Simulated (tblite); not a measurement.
Give a GFN2-xTB geometry of `Fc1ccc([S])cc1` [radical]. (Doublet state.)

Z-matrix in Å and degrees, rows numbered from 1:
```
F 
C   1  1.3439
C   2  1.3881  1  118.99
C   3  1.3771  2  118.89  1  -179.98
C   4  1.4020  3  120.31  2     0.07
S   5  1.7192  4  120.20  3   179.94
C   5  1.4019  4  119.60  3    -0.10
C   7  1.3771  5  120.31  4     0.06
H   3  1.0788  2  119.75  1     0.05
H   4  1.0788  3  120.53  2  -179.94
H   7  1.0788  5  119.16  4  -179.95
H   8  1.0788  2  119.74  1    -0.10
```

The 6-membered ring C2–C3–C4–C5–C7–C8 has internal angles of 118.9° to 122.0°; it is planar, 0.00 Å rms from its mean plane, widest ring torsion 0°. C4 (carbon bonded to 2 C and H) is planar (angles 120.5°, 120.3° and 119.2°, sum 360.0°, 0.00 Å off the plane of its three neighbours). C2 (carbon bonded to 2 C and F) is planar (angles 122.0°, 119.0° and 119.0°, sum 360.0°, 0.00 Å off the plane of its three neighbours). C5 (carbon bonded to 2 C and S) is planar (angles 120.2°, 120.2° and 119.6°, sum 360.0°, 0.00 Å off the plane of its three neighbours).

Computed geometry: GFN2-xTB, gas phase. This method treats the open shell by occupation alone, without spin polarisation.

Point group: C2v (every atom within 0.08 Å of its image). Its GFN2-xTB frequencies are all real (lowest 108 cm⁻¹).

Wall time of the runs with 12 atoms in the input: GFN2-xTB geometry optimisation, 0.07 s; GFN2-xTB harmonic vibrations run, 0.31 s. They ran on one thread of Arm Neoverse V2. The times give a sense of scale, and aren't a controlled comparison. The hosts were shared, so the times are rough.
